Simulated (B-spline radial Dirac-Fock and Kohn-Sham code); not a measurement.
## How the levels of berkelium move as electrons are removed

These are calculated numbers from an atomic code on a B-spline grid; the model is Dirac-Fock energy differences between relaxed states, corrected for Breit and QED terms. Each ion is free and in its tabulated ground configuration. The model has no electron correlation.

Reference: Bk⁷⁷⁺, [Ar] 3d2, with K 138290.1 eV, L1 31796.3 eV, L2 30960.1 eV, M1 12330.8 eV. Shifts from it, in eV (a dash: the subshell is empty, belongs to an open shell averaged over j, or its hole state is left out as unreliable):

| ion | configuration | K | L1 | L2 | M1 |
| --- | --- | --- | --- | --- | --- |
| Bk⁷⁸⁺ | [Ar] 3d1 | ? | ? | ? | ? |
| Bk⁷⁹⁺ | [Ne] 3s2 3p6 | +516.4 | +494.7 | +503.4 | +369.0 |
| Bk⁸⁰⁺ | [Ne] 3s2 3p5 | +804.8 | +733.8 | +749.4 | +536.0 |
| Bk⁸¹⁺ | [Ne] 3s2 3p4 | +1095.4 | +974.5 | +997.3 | +703.9 |
| Bk⁸²⁺ | [Ne] 3s2 3p3 | +1388.4 | +1216.8 | – | +872.7 |
| Bk⁸³⁺ | [Ne] 3s2 3p2 | +1683.6 | +1460.7 | +1496.9 | +1042.4 |
| Bk⁸⁴⁺ | [Ne] 3s2 3p1 | +1981.2 | +1706.2 | +1749.9 | +1213.0 |
| Bk⁸⁵⁺ | [Ne] 3s2 | +2281.2 | +1953.3 | +2004.5 | +1384.6 |
| Bk⁸⁶⁺ | [Ne] 3s1 | – | – | +2260.7 | +1578.4 |

Task: Give the missing shifts for Bk⁷⁸⁺.

Result: K +256.9, L1 +246.3, L2 +250.6, M1 +183.9 (eV).
